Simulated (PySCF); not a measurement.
Someone meant to run WB97X/6-31G (PySCF) on H$_{6}$O$_{3}$Si$_{2}$ (SMILES O[Si](O)(O)[SiH3]), singlet, at a GFN2-xTB geometry.

The PySCF input:
```python
from pyscf import gto, scf, dft

mol = gto.M(
    atom='''
O    -1.744954    0.039343    0.535940
Si   -0.304813   -0.190528   -0.197797
O    -0.463009    0.343366   -1.732445
O    -0.064790   -1.803327   -0.278308
Si    1.396720    0.873041    0.906347
H    -2.011639   -0.548292    1.235240
H    -1.005438    1.105192   -1.908082
H     0.445926   -2.164036   -0.995605
H     1.478914    0.500850    2.326040
H     1.267441    2.337131    0.883127
H     2.720119    0.578921    0.338086
''',
    basis='6-31g',
    charge=0,
    spin=0,
    verbose=3,
)

mf = dft.RKS(mol)
mf.xc = 'wb97x'
mf.omega = 0
mf.kernel()
```

Output, abridged:

```
converged SCF energy = -858.184192198334
```

**Question.** Diagnose this run.

**Answer.** mf.omega = 0 was set on a range-separated functional. The run ends without an error, but with the wrong result: -858.18419 Eh against -808.10021 Eh for the correct input (-50.08 Eh). Mend: drop the line.
```diff
 mf.xc = 'wb97x'
-mf.omega = 0
 mf.kernel()
```
